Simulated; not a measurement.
TiMeF3 (CH3F3Ti), 8 atoms. Hardware: 4 threads of Arm Neoverse V2 on a shared host.

The 6-31G sets use Cartesian d functions. Correlated methods freeze 9 core orbitals; core or outer-core shells of Ti are correlated, in sets that lack core-valence functions.

Problem. How many basis functions does each of these runs have, and roughly what does it cost? PBE0-D4/def2-TZVP, charge 0 singlet, energy, from earlier orbitals; PBE-D4/def2-TZVPD, charge 0 singlet, energy, from earlier orbitals; r2SCAN-D4/def2-TZVP, charge 1 doublet at the geometry of the charge 0 singlet, energy, from earlier orbitals; r2SCAN-D4/def2-SVP, charge 0 singlet, frequencies; r2SCAN-D4/def2-SVP, charge 0 singlet, relaxation, 4 steps; PBE0-D4/def2-SVP, charge -1 doublet at the geometry of the charge 0 singlet, energy with a search over starts; CCSD(T)/def2-TZVP, charge 0 singlet, energy, from earlier orbitals; PBE0-D4/def2-TZVP, charge 1 doublet, energy, from earlier orbitals; PBE0-D4/def2-SVP, charge 1 doublet at the geometry of the charge 0 singlet, energy with a search over starts; PBE-D4/def2-TZVP, charge 0 singlet, energy, from earlier orbitals; HF/6-31G, charge 0 singlet, energy; BHLYP-D4/def2-TZVP, charge 0 singlet, energy, from earlier orbitals.

Solution. Other jobs shared the machine, so times can vary by a factor of up to 3. A dash marks memory too small to be measured apart from the calling script's.

| run | functions | fitting or Cholesky vectors | wall time | peak host memory (GiB) |
| --- | --- | --- | --- | --- |
| HF/6-31G, charge 0 singlet, energy | 71 | 852 | 0.35 s | – |
| PBE-D4/def2-TZVP, charge 0 singlet, energy, from earlier orbitals | 187 | 1193 | 1.4 s | – |
| PBE0-D4/def2-TZVP, charge 0 singlet, energy, from earlier orbitals | 187 | 1246 | 1.8 s | – |
| PBE0-D4/def2-SVP, charge 1 doublet at the geometry of the charge 0 singlet, energy with a search over starts | 102 | 1034 | 2 s | – |
| BHLYP-D4/def2-TZVP, charge 0 singlet, energy, from earlier orbitals | 187 | 1398 | 2 s | – |
| PBE-D4/def2-TZVPD, charge 0 singlet, energy, from earlier orbitals | 232 | 1344 | 2.1 s | – |
| PBE0-D4/def2-TZVP, charge 1 doublet, energy, from earlier orbitals | 187 | 1246 | 3.7 s | 0.57 |
| r2SCAN-D4/def2-TZVP, charge 1 doublet at the geometry of the charge 0 singlet, energy, from earlier orbitals | 187 | 1193 | 6 s | – |
| r2SCAN-D4/def2-SVP, charge 0 singlet, relaxation, 4 steps | 102 | 1156 | 9 s | – |
| PBE0-D4/def2-SVP, charge -1 doublet at the geometry of the charge 0 singlet, energy with a search over starts | 102 | 1034 | 16 s | – |
| r2SCAN-D4/def2-SVP, charge 0 singlet, frequencies | 102 | 1156 | 53 s | – |
| CCSD(T)/def2-TZVP, charge 0 singlet, energy, from earlier orbitals | 187 | 1378 | 81 s | 2.5 |
